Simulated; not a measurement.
(EtCd-mu-OH)2 (C₄H₁₂Cd₂O₂), relaxed as a singlet with RKS PBE-D4/def2-SVP, starting from the GFN2-xTB geometry. Force threshold 0.02 eV/Å.

In the def2 sets Cd takes a core potential; there is no spin–orbit coupling.

Start:

Cartesian coordinates in Å:
```
C -1.218 -0.473 -2.092
C 0.218 -0.990 -2.069
C 1.651 0.653 1.669
C 1.254 1.851 0.808
Cd -2.124 -1.054 -0.191
Cd -0.161 -0.468 2.165
O -2.099 0.508 1.483
O -0.876 -2.383 1.162
H -1.222 0.621 -2.128
H -1.736 -0.849 -2.974
H 0.730 -0.703 -1.145
H 0.789 -0.586 -2.910
H 0.238 -2.078 -2.142
H -2.029 1.430 1.214
H 2.290 -0.021 1.091
H 2.214 0.996 2.539
H 2.143 2.345 0.406
H 0.632 1.544 -0.039
H 0.704 2.588 1.396
H -1.398 -2.931 1.757
```

| step | energy (eV) | largest force component (eV/Å) | SCF passes |
| --- | --- | --- | --- |
| 1 | -17549.6684 | 1.290 | 23 |
| 2 | -17549.9718 | 0.308 | 21 |
| 3 | -17550.0671 | 0.437 | 21 |
| 4 | -17550.1306 | 0.365 | 21 |
| 5 | -17550.1892 | 0.279 | 21 |
| 6 | -17550.2364 | 0.213 | 21 |
| 7 | -17550.2734 | 0.219 | 21 |
| 8 | -17550.3109 | 0.224 | 21 |
| 9 | -17550.3463 | 0.213 | 21 |
| 10 | -17550.3841 | 0.110 | 21 |
| 11 | -17550.4180 | 0.123 | 21 |
| 13 | -17550.4709 | 0.229 | 21 |
| 15 | -17550.5195 | 0.507 | 21 |
| 17 | -17550.5585 | 0.822 | 21 |
| 19 | -17550.5951 | 0.866 | 21 |
| 21 | -17550.6221 | 0.621 | 22 |
| 23 | -17550.6394 | 0.283 | 21 |
| 25 | -17550.6456 | 0.165 | 22 |
| 27 | -17550.6477 | 0.036 | 22 |
| 29 | -17550.6483 | 0.070 | 23 |
| 31 | -17550.6493 | 0.023 | 21 |
| 33 | -17550.6497 | 0.025 | 21 |
| 35 | -17550.6501 | 0.031 | 23 |
| 37 | -17550.6506 | 0.073 | 21 |
| 39 | -17550.6512 | 0.050 | 24 |
| 41 | -17550.6518 | 0.015 | 21 |

Force components are those of the run's own axes.

End:

Cartesian coordinates in Å:
```
C -2.2920 -1.4036 -2.7880
C -1.3574 -2.0668 -3.8043
C 1.7527 1.0949 3.2834
C 2.1861 2.5441 3.0415
Cd -1.2794 -0.5249 -1.1134
Cd 0.7260 0.2029 1.6247
O -0.8239 1.0425 0.2623
O 0.2736 -1.3631 0.2464
H -2.9062 -0.6117 -3.2642
H -3.0049 -2.1407 -2.3614
H -0.6477 -1.3436 -4.2583
H -1.9247 -2.5286 -4.6442
H -0.7449 -2.8740 -3.3502
H -1.0779 1.9692 0.1182
H 2.6228 0.4505 3.5266
H 1.0583 1.0252 4.1476
H 2.6965 2.9745 3.9329
H 2.8962 2.6354 2.1926
H 1.3262 3.2092 2.8140
H 0.5206 -2.2914 0.3939
```

By distances, no bond broke or formed. The bond that changes most is Cd5–O7, from 2.29 to 2.13 Å (atoms count from 1).

The force fell under the threshold at step 26, but the optimiser went on and released 0.005 eV more. No frequencies were taken in this run, so the end may be a saddle point.

Hardware: 4 threads of Arm Neoverse V1 on a shared host. Wall time 2.1 min.
